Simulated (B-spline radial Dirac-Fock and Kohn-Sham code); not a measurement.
# At: K-LL lines in intermediate coupling

System: the At atom, configuration 1s2 2s2 2p6 3s2 3p6 3d10 4s2 4p6 4d10 4f14 5s2 5p6 5d10 6s2 6p5.

These are calculated numbers from a radial B-spline solver; the model is Dirac-Fock energy differences between relaxed states, corrected for Breit and QED terms. The two-hole levels come from diagonalising the Coulomb interaction among the jj configurations; intensities are independent-particle Coulomb rates. Kinetic energies are from the vacuum level. Correlation energy is missing from these numbers. Open outer shells are spectators and are not coupled to the holes. The rates lack the Breit term, which in heavy atoms raises K-L1L1 and K-L1L2. Labels follow the leading weight; the literature often keeps the label of the LS limit.

```
kinetic energy (eV)  J  leading jj holes (weight)  leading LS term (weight)  intensity (%)
            60455.6  0                L1L1 (1.00)                ¹S0 (1.00)           14.0
            61168.7  1                L1L2 (1.00)                ³P1 (0.64)           19.6
            61218.4  0                L1L2 (1.00)                ³P0 (1.00)            3.2
            61799.2  0                L2L2 (1.00)                ³P0 (0.66)            2.4
            63717.8  1                L1L3 (1.00)                ¹P1 (0.64)           11.5
            63815.7  2                L1L3 (1.00)                ³P2 (1.00)            3.1
            64421.6  2                L2L3 (1.00)                ¹D2 (0.67)           34.2
            64451.5  1                L2L3 (1.00)                ³P1 (1.00)            0.2
            66971.2  0                L3L3 (1.00)                ¹S0 (0.66)            1.3
            67031.0  2                L3L3 (1.00)                ³P2 (0.67)           10.6
```

The strongest line, by its leading LS label ¹D2, lies at 64421.6 eV. The mean weight of the leading component is 1.00 in jj and 0.79 in LS coupling, so jj labels describe these levels better.
